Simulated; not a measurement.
The numbers below are computed, except where a source is named.
Coherent X-ray form factor from a spherical all-electron density. Code: a radial shooting solver on a logarithmic mesh with Libxc functionals. Model: scalar-relativistic Kohn-Sham, SCAN, spin-polarised, spherical densities, finite nucleus; meta-GGA in the generalised Kohn-Sham scheme; Fermi nuclear charge, rms radius of each element as measured or else 0.836 A^(1/3) + 0.57 fm.

| sin(theta)/lambda (1/angstrom) | f0 (electrons) |
|---|---|
| 0.05 | 96.125 |
| 0.1 | 93.640 |
| 0.15 | 89.917 |
| 0.2 | 85.436 |
| 0.25 | 80.658 |
| 0.3 | 75.935 |
| 0.4 | 67.410 |
| 0.5 | 60.399 |
| 0.6 | 54.658 |
| 0.8 | 45.761 |
| 1 | 39.161 |
| 1.25 | 32.901 |
| 1.5 | 27.885 |
| 2 | 20.254 |

The species is in the configuration that NIST lists as its ground one. Which atom or ion scatters so?

Answer. The fermium ion Fm3+, [Rn] 5f11. Extrapolating in s^2 from the first two rows gives f0(0) = 97.0, near the electron count 97; among species with that count, the fall with angle is slower the higher Z, and the table is that of Z = 100; from so few rows the species is fixed only to a neighbour or two.

Timing: the run behind this took 0.31 s of wall time on one thread (processor not recorded).
